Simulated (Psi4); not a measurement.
C₂H₆N (SMILES [CH2]NC), doublet, geometry from GFN2-xTB. Base run: B3LYP/3-21G (Psi4).

Input for Psi4:
```
memory 2 GB

molecule mol {
0 2
  C     1.200912   -0.354090   -0.260352
  N     0.155141    0.394165    0.264962
  C    -1.196764   -0.024490   -0.005583
  H     1.056730   -0.730615   -1.256111
  H     2.188297   -0.053528    0.034763
  H     0.305443    0.674538    1.225927
  H    -1.482562   -0.937816    0.533842
  H    -1.296212   -0.215077   -1.073546
  H    -1.882568    0.774819    0.275993
}

set basis 3-21g
set reference uks

energy('b3lyp')
print_variables()
```

Variants of this job, named by their change:

| change | ΔE vs base (eV) | <S^2> | SCF cycles | dipole (D) |
|---|---|---|---|---|
| base | 0.00 | 0.752 | 9 | 1.22 |
| charge = 0; multiplicity = 6 | 20.58 | 8.755 | 17 | 0.33 |
| charge = -1; multiplicity = 1 | 3.12 | 0.000 | 10 | - |
| charge = 0; multiplicity = 4 | 8.52 | 3.755 | 11 | 2.32 |
| charge = 1; multiplicity = 1 | 6.37 | 0.000 | 8 | - |
| charge = 1; multiplicity = 3 | 9.86 | 2.005 | 9 | - |
| charge = 2; multiplicity = 2 | 24.68 | 0.752 | 10 | - |

Open shells are given as the SCF converged; they aren't shown to be the lowest states, and a large step between rows can be another state.

All states are at the same geometry, so the differences are vertical. Another spin state of an ion may lie lower. Anions depend strongly on diffuse functions, and one that lies above the neutral species isn't bound at this level. A row whose <S^2> is well above S(S+1) is a mixture of spin states.
